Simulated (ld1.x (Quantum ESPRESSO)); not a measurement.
## LDA (PZ) ultrasoft dataset for aluminium, scalar-relativistic all-electron reference.

* Element: aluminium (Al)
* Generator: ld1.x (Quantum ESPRESSO) 7.5
* Type: ultrasoft
* Functional: LDA (PZ)
* Relativity: scalar-relativistic
* Frozen core: [He]
* Valence charge: 11
* Reference configuration: 2s2 2p6 3s2 3p1
* Partial waves: 2s (bound): rcut 0.85, rcutus 0.95 bohr; 3s (bound): rcut 0.85, rcutus 0.95 bohr; 2p (bound): rcut 1.10, rcutus 1.30 bohr; 3p (bound): rcut 1.10, rcutus 1.30 bohr
* Local potential: all-electron potential smoothed inside 0.85 bohr (lloc = -1)
* Core correction: none
* Augmentation charge: built from norm-conserving waves at rcut, not smoothed further

Q: Does the generator finish with these settings?

A: Yes, a potential is produced.

Q: Is the overlap operator S = 1 + Σ q|β⟩⟨β| positive definite (Bessel basis up to 400 Ry)?

A: No: its lowest eigenvalue is -0.018, in the p channel, so the generalised eigenproblem breaks down once the basis is large enough.

Q: Tests: 2s2 2p6 3s2 3p0; 2s2 2p6 3s1 3p0; 2s2 2p6 3s0 3p0; 2s2 2p6 3s0 3p3; 2s2 2p6 3s2 3p1.3; 2s2 2p6 3s1 3p2; 2s2 2p6 3s1 3p1. Which has the largest error in its energy relative to the reference configuration, and how large is it?

A: 2s2 2p6 3s0 3p0, with +5588 meV (all-electron minus pseudo) on +53.66 eV.

A Bessel basis up to 400 Ry misses an occupied level by 1.91 Ry, so cutoffs and ghosts were not judged. Its overlap operator is not positive definite in a basis up to 400 Ry (lowest eigenvalue p -0.02), so the file is unfit for use: the generalised eigenproblem breaks down once the basis is large enough, and its test numbers describe a broken file. The potential misses its own reference levels by up to 4.5 eV, so it is not fit for use.

Run time: the calculation behind this took 2.8 s on one thread (processor not recorded).
